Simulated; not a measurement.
Results of a calculation; reference values are marked as such.
Correlation energies from several functionals, in hartree. Species: Mt4+ [Rn] 5f14 6d5; Lu+ [Xe] 4f14 6s2; Rb36+ 1s1; C4+ [He]; Rn57+ [Ar] 3d10 4s1. Level of theory: non-relativistic Kohn-Sham, PBE, spin-polarised, spherical densities, point nucleus (a radial shooting solver on a logarithmic mesh with Libxc functionals). Every spin shell is full or empty, so the densities are truly spherical. Functionals are evaluated on that one density, not self-consistently.

functional     Mt4+      Lu+       Rb36+        C4+    Rn57+
PW92        -11.601  -7.1834   -0.068637   -0.17277  -3.8300
PZ          -11.612  -7.1876   -0.069505   -0.17217  -3.8438
Wigner      -5.6431  -3.7780           0   -0.10707  -1.5892
Chachiyo    -11.485  -7.1018   -0.068407   -0.16975  -3.8087
PBE         -7.0154  -4.1658  -0.0060263  -0.046861  -1.7005
PBEsol      -7.7940  -4.6786  -0.0086316  -0.060242  -1.9631
LYP         -5.9026  -3.7666           0  -0.050234  -1.6531
AM05        -11.013  -6.7482   -0.059811   -0.15058  -3.5636
TPSS        -7.0079  -4.1664           0  -0.047842  -1.7027
revTPSS     -7.0517  -4.2055           0  -0.050113  -1.7131
SCAN        -7.0544  -4.2345           0  -0.042852  -1.7102
r2SCAN      -7.0526  -4.2526           0  -0.042852  -1.7155

Cost: 5 timed runs behind this took 0.08 to 0.49 s of wall time each (median 0.21 s), on one thread (processor not recorded).
